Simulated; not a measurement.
All-electron atom: Dy3+ in [Xe] 4f8 5d1 (not the ground configuration).

Calculated with a radial shooting solver on a logarithmic mesh with Libxc functionals: scalar-relativistic Kohn-Sham, SCAN, spin-polarised, spherical densities, finite nucleus; open shells are filled with parallel spins first (spin-orbit coupling, left out, can overturn this in heavy ions); meta-GGA in the generalised Kohn-Sham scheme; Fermi nuclear charge, rms radius 5.2218 fm.

Energy parts (eV):
total: -330791.32
kinetic: 356849.61
electron-nucleus: -806974.64
Hartree: 126492.09
exchange-correlation: -7158.37

Orbitals (lengths in bohr, moments of r in powers of bohr; <r^-3> diverges for s and p1/2; r(max) is where P^2 peaks):
\begin{tabular}{lrrrrr}
orbital & occ. & eigenvalue (eV) & <r^-3> & <r> & r(max) \\ \hline
1s up & 1 & -53767.58 & - & 0.02112 & 0.01338 \\
1s down & 1 & -53767.58 & - & 0.02112 & 0.01338 \\
2s up & 1 & -9010.537 & - & 0.08973 & 0.07596 \\
2s down & 1 & -9010.373 & - & 0.08973 & 0.07596 \\
2p up & 3 & -7995.307 & 12810 & 0.07946 & 0.06170 \\
2p down & 3 & -7995.181 & 12810 & 0.07945 & 0.06170 \\
3s up & 1 & -2050.208 & - & 0.2343 & 0.2151 \\
3s down & 1 & -2047.025 & - & 0.2340 & 0.2150 \\
3p up & 3 & -1736.382 & 2726 & 0.2334 & 0.2115 \\
3p down & 3 & -1733.092 & 2734 & 0.2331 & 0.2114 \\
3d up & 5 & -1332.563 & 363.5 & 0.2124 & 0.1733 \\
3d down & 5 & -1329.872 & 364.6 & 0.2121 & 0.1731 \\
4s up & 1 & -445.8421 & - & 0.5283 & 0.4940 \\
4s down & 1 & -438.7634 & - & 0.5288 & 0.4937 \\
4p up & 3 & -341.6329 & 614.1 & 0.5588 & 0.5154 \\
4p down & 3 & -334.5913 & 610.7 & 0.5598 & 0.5152 \\
4d up & 5 & -199.4009 & 69.54 & 0.6040 & 0.5332 \\
4d down & 5 & -192.2612 & 68.94 & 0.6063 & 0.5333 \\
4f up & 7 & -44.5604 & 10.33 & 0.7589 & 0.5278 \\
4f down & 1 & -37.5370 & 9.987 & 0.7838 & 0.5309 \\
5s up & 1 & -84.4244 & - & 1.248 & 1.126 \\
5s down & 1 & -82.0054 & - & 1.270 & 1.145 \\
5p up & 3 & -58.3583 & 90.41 & 1.440 & 1.273 \\
5p down & 3 & -56.2626 & 86.52 & 1.456 & 1.285 \\
5d up & 1 & -27.3365 & 5.807 & 1.999 & 1.691 \\
\end{tabular}

The highest occupied level is 5d up at -27.337 eV. Summed over all electrons, <r^2> = 36.33 bohr^2, which gives a Langevin (diamagnetic) susceptibility term of -28.8 x 10^-6 cm^3/mol. The electron density at the nucleus is 7.774e+05 e/bohr^3 (large components only).

Empty levels of this run are not shown, since the potential may be unsettled where no density lies.

Time and hardware: the calculation behind this took 0.25 s of wall time on one thread (processor not recorded).
